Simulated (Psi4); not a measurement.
Here is a job for Psi4.
```
memory 2 GB

molecule {
0 2
  C     1.32517045    0.17996425   -0.00948946
  C     0.06095864    0.44136230   -0.01602886
  H     2.25652235    0.69360547   -0.03009773
  H    -0.31124892    1.47566041   -0.05242127
  C    -1.04589578   -0.57280156    0.02299841
  H    -0.64250733   -1.58055333    0.05836424
  H    -1.67008190   -0.40821458    0.90058097
  H    -1.67408412   -0.47164793   -0.86130678
}

set basis 3-21g
set reference uhf

energy('mp2')
print_variables()
```

### Question
What is the computed SCF-reference <S^2> (Psi4 with MP2/3-21G)?

### Answer
0.958

### Question
Estimate the total energy that MP2/3-21G returns for this input.

### Answer
-116.0232 Eh

### Question
Predict the nuclear repulsion energy from MP2/3-21G.

### Answer
64.7735 Eh

### Question
What number of basis functions does MP2/3-21G give?

### Answer
37

These values belong to the state on which the SCF converged, which isn't shown to be the lowest.
